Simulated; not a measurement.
Harmonic frequencies (cm⁻¹) at PBE0-D4/def2-TZVP from the program: 73, 130, 158, 281, 338, 401, 499, 535, 597, 642, 685, 703, 784, 933, 948, 988, 1040, 1168, 1237, 1422, 1436, 2189, 2207, 3040, 3046, 3098, 3118.

**Question.** Which molecule is it?
A. `FC1NCO1`
B. `CC1=C[SiH2]1`
C. `[Cl][Al]1[CH2]C[SiH2]1`
D. `[NH2][Al]1[BH][CH2]1`

**Answer.** C.

Wall times of runs on species here: PBE0-D4/def2-TZVP vibrational analysis (4 runs), 98 s to 2.6 min each. They ran on 2 to 4 threads of various Arm Neoverse and Intel Xeon processors. Shared hosts; development build.
